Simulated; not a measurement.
Start from `CO[Si](C)(O)Cl` and change one atom or group to get `CO[Si](O)(Cl)Cl`.

PBE0-D4/def2-TZVP geometries, multiplicity 1. Each molecule was computed in one conformer, which needn't be the lowest.

```csv
property,`CO[Si](C)(O)Cl`
HOMO–LUMO gap (PBE0/def2-TZVPP) / eV,9.32
LUMO energy (ωB97M-V/def2-TZVPP) / eV,2.32
size of the dipole moment (ωB97M-V/def2-TZVPP) / D,1.39
HOMO energy (PBE0/def2-TZVPP) / eV,-8.46
HOMO energy (ωB97M-V/def2-TZVPP) / eV,-10.83
LUMO energy (PBE/def2-TZVPP) / eV,-0.02
```

(1) What does the change do to each property? (Estimate.)

## Answers

(1) The program gave:
```json
{"property": "HOMO–LUMO gap (PBE0/def2-TZVPP) / eV", "`CO[Si](O)(Cl)Cl`": "9.30", "shift": "-0.02"}
{"property": "LUMO energy (ωB97M-V/def2-TZVPP) / eV", "`CO[Si](O)(Cl)Cl`": "2.08", "shift": "-0.24"}
{"property": "size of the dipole moment (ωB97M-V/def2-TZVPP) / D", "`CO[Si](O)(Cl)Cl`": "2.12", "shift": "0.73"}
{"property": "HOMO energy (PBE0/def2-TZVPP) / eV", "`CO[Si](O)(Cl)Cl`": "-8.84", "shift": "-0.38"}
{"property": "HOMO energy (ωB97M-V/def2-TZVPP) / eV", "`CO[Si](O)(Cl)Cl`": "-11.18", "shift": "-0.35"}
{"property": "LUMO energy (PBE/def2-TZVPP) / eV", "`CO[Si](O)(Cl)Cl`": "-0.52", "shift": "-0.50"}
```

Dipoles are sizes alone; their direction can turn.

Positive LUMOs are unbound, so they and the gaps depend on the basis.

Wall-clock times of runs on species here (10 to 13 atoms): PBE0-D4/def2-TZVPP single point (2 runs), 1.7 to 3.6 s each; wB97M-V/def2-TZVPP single point (2 runs), 2.7 to 7.5 s each; PBE0-D4/def2-TZVP relaxation (2 runs), 20 to 44 s each. They ran on one NVIDIA H100 GPU, with 2 threads of AMD EPYC 7R13. The hosts and some GPUs were shared, so the times are rough. The program was a development build.
